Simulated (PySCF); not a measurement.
## How methods differ on the ionisation energy of Th⁶³⁺

Th⁶³⁺ [Ar] 3d9 [3d3/2^4 3d5/2^5, M_J = 5/2] → Th⁶⁴⁺ [Ar] 3d8 [3d3/2^4 3d5/2^4, M_J = 4], as a difference of total energies. Computed with PySCF 2.14 in an even-tempered Gaussian basis (15 s from 21 bohr⁻², ratio 2.8; 13 p from 27 bohr⁻², ratio 2.8; 8 d from 27 bohr⁻², ratio 2.8; 3 f from 96 bohr⁻², ratio 3), with the two-component X2C-1e Hamiltonian. Correlated levels: [Ne] frozen; the 72 highest virtual spinors dropped. "Screened" scales the spin-orbit matrix elements by Boettger's factors to mimic the two-electron term; Breit and QED terms are absent.

```tsv
method	ionisation energy (eV)
GHF (spin-free)	7201.9
GMP2 (spin-free)	7203.3
GHF (screened spin-orbit)	7134.2
GMP2 (screened spin-orbit)	7135.6
```

Breit and QED terms and the two-electron picture change are absent.

The spin-free rows relax to the high-spin LS determinant and lack the spin-orbit shift.

The labels give the starting determinants; with spin-orbit coupling the two ends relaxed to ⟨J²⟩ = 8.75, ⟨L²⟩ = 6.15, ⟨S²⟩ = 0.90 and ⟨J²⟩ = 20.00, ⟨L²⟩ = 13.44, ⟨S²⟩ = 1.83.

For comparison: 7130 ± 19 eV (theoretical estimate listed by NIST; NIST Atomic Spectra Database, ionization energies).
